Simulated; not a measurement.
Reactions of B$_{2}$H$_{6}$Si$_{2}$, SMILES `[SiH3]B1B[SiH2]1`.

Calculated with an electronic-structure code (gas phase, PBE0-D4/def2-TZVP geometries, no zero-point term in ΔE). CCSD(T)/CBS adds triple-zeta CCSD(T) − MP2 to the extrapolated MP2 energy (def2 sets, frozen cores). This one scheme is used for every species. Functionals use def2-TZVPP. For As outer-core shells are correlated without core-valence functions, which leaves a few kJ/mol of doubt a bond. Scalar relativity is left out up to krypton. One conformer a species, not always the lowest.

```tsv
reaction	HF/CBS(def2) (kJ/mol)	ωB97X-V (kJ/mol)	CCSD(T)/CBS(def2) (kJ/mol)
`[SiH3]B1B[SiH2]1` + `F[SiH](F)S` → `F[SiH](F)S[SiH3]` + `B1B[SiH2]1`	-44	-42	-41
`[SiH3]B1B[SiH2]1` + `OB1N[SiH2]1` → `[SiH3]OB1N[SiH2]1` + `B1B[SiH2]1`	-99	-75	-76
`[SiH3]B1B[SiH2]1` + `F[SiH2]N[SiH3]` → `F[SiH2]N([SiH3])[SiH3]` + `B1B[SiH2]1`	-37	-31	-33
`[SiH3]B1B[SiH2]1` + `[AsH3]` → `[SiH3][AsH2]` + `B1B[SiH2]1`	-9	-8	-9
`[SiH3]B1B[SiH2]1` + `OC(F)[SiH3]` → `FC([SiH3])O[SiH3]` + `B1B[SiH2]1`	-80	-61	-60
`[SiH3]B1B[SiH2]1` + `CCN` → `CCN[SiH3]` + `B1B[SiH2]1`	-36	-25	-24
```

Largest T1 diagnostic: 0.015, for `[SiH3]B1B[SiH2]1`.

Wall-clock times of runs on species here: PBE0-D4/def2-TZVP vibrational analysis (11 runs), 4.7 s to 5 min each. They ran on 2 to 4 threads of various AMD EPYC and Arm Neoverse processors (where recorded), plus one NVIDIA H100 GPU for one of the runs. Some shared hosts and GPUs; development build.
